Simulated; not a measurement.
The numbers below are computed, except where a source is named.
The radon ion Rn20+, 66 electrons, occupied as [Kr] 4d10 4f14 5s2 5p4.

Code: a radial shooting solver on a logarithmic mesh with Libxc functionals. Model: scalar-relativistic Kohn-Sham, LB94 model potential, spin-polarised, spherical densities, finite nucleus; open shells are filled with parallel spins first (spin-orbit coupling, left out, can overturn this in heavy ions); Fermi nuclear charge, rms radius 5.6915 fm.

Energy parts (hartree):
part                   energy
kinetic            26894.0304
electron-nucleus  -57642.5795
Hartree             7749.1897
(The LB94 potential has no energy functional, so no total or exchange-correlation energy is given.)

Orbitals (lengths in bohr, moments of r in powers of bohr; r(max) is where P^2 peaks):
orbital,occ.,eigenvalue (hartree),<1/r>,r(max),<r>,<r^2>
1s up,1,-3650.862,109.4,0.009120,0.01502,0.0003144
1s down,1,-3650.861,109.4,0.009120,0.01502,0.0003144
2s up,1,-680.0097,25.74,0.05336,0.06315,0.004735
2s down,1,-679.9983,25.74,0.05336,0.06315,0.004735
2p up,3,-579.7700,22.22,0.04485,0.05788,0.004101
2p down,3,-579.7538,22.22,0.04485,0.05788,0.004101
3s up,1,-179.9889,9.527,0.1506,0.1628,0.03034
3s down,1,-179.9761,9.527,0.1506,0.1628,0.03034
3p up,3,-151.6217,8.526,0.1517,0.1655,0.03177
3p down,3,-151.6092,8.525,0.1517,0.1655,0.03177
3d up,5,-124.3916,7.974,0.1236,0.1501,0.02632
3d down,5,-124.3815,7.974,0.1236,0.1501,0.02632
4s up,1,-55.65816,4.133,0.3368,0.3556,0.1426
4s down,1,-55.64408,4.131,0.3368,0.3558,0.1427
4p up,3,-46.35926,3.694,0.3568,0.3798,0.1636
4p down,3,-46.35146,3.691,0.3569,0.3800,0.1638
4d up,5,-36.11523,3.346,0.3608,0.3948,0.1792
4d down,5,-36.11364,3.344,0.3610,0.3951,0.1795
4f up,7,-24.94464,3.013,0.3170,0.3958,0.1837
4f down,7,-24.94462,3.011,0.3171,0.3961,0.1839
5s up,1,-23.27128,1.936,0.6962,0.7203,0.5776
5s down,1,-23.26612,1.945,0.6948,0.7182,0.5743
5p up,3,-20.16144,1.735,0.7597,0.7858,0.6887
5p down,1,-20.13424,1.744,0.7576,0.7832,0.6846
5d up,0,-16.52619,1.535,0.8369,0.8685,0.8457
5d down,0,-16.47883,1.543,0.8339,0.8655,0.8407
6s up,0,-13.05987,1.119,1.267,1.242,1.713
6s down,0,-13.00573,1.115,1.267,1.244,1.718

The highest occupied level is 5p down at -547.88 eV. The density falls to 0.001 e/bohr^3 at r = 1.71 bohr. The spin density at the nucleus is -25.79 e/bohr^3 (1s -9.75, 2s 10.46, 3s 6.08, 4s 11.48, 5s -44.06). Spin moment in Bohr magnetons: 2. Summed over all electrons, <r^2> = 10.09 bohr^2, which gives a Langevin (diamagnetic) susceptibility term of -7.99 x 10^-6 cm^3/mol. For comparison, the ionisation energy in NIST's Atomic Spectra Database is 550 eV (theoretical). In exact Kohn-Sham theory the highest level is minus the ionisation energy, but local and semilocal functionals leave it too shallow, through self-interaction and a potential that decays too fast; potentials with the right tail come closer.

The calculation behind this took 0.47 s of wall time on one thread (processor not recorded).
